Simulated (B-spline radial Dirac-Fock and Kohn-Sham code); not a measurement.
**X-ray lines that fill the 2p3/2 vacancy in No⁷⁺**

System: No⁷⁺, configuration [Rn] 5f9.

The computed values come from an atomic code on a B-spline grid: independent-particle rates on relativistic LDA orbitals of the hole state (multipoles up to L = 3, Coulomb Auger matrix elements, transition energies from Dirac-Fock).

| line | multipole | energy (eV) | width (meV) | share (%) |
| --- | --- | --- | --- | --- |
| Lℓ (L3-M1) | E1 | 14164.3 | 303 | 5.23 |
| L3-M2 | E2 | 14609.9 | 4.07 | 0.0703 |
| L3-M3 | E2 | 16136.6 | 3.79 | 0.0654 |
| Lα2 (L3-M4) | E1 | 16818.3 | 432 | 7.46 |
| Lα1 (L3-M5) | E1 | 17103.7 | 3790 | 65.4 |
| Lβ6 (L3-N1) | E1 | 19746.0 | 78.8 | 1.36 |
| Lβ15 (L3-N4) | E1 | 20700.9 | 90.2 | 1.56 |
| Lβ2 (L3-N5) | E1 | 20774.9 | 840 | 14.5 |
| L3-N6 | E2 | 21204.3 | 1.71 | 0.0295 |
| L3-N7 | E2 | 21224.5 | 9.28 | 0.160 |
| Lβ7 (L3-O1) | E1 | 21357.8 | 22.1 | 0.381 |
| L3-O4 | E1 | 21690.2 | 20.2 | 0.348 |
| Lβ5 (L3-O5) | E1 | 21707.0 | 189 | 3.26 |
| L3-P1 | E1 | 21800.7 | 5.23 | 0.0902 |

The listed lines hold 99.9 % of the radiative rate. The radiative width is 5.79 eV in the length form and 5.88 eV in the velocity form; the two differ because the transition energies are not eigenvalue differences of the potential that gave the orbitals.
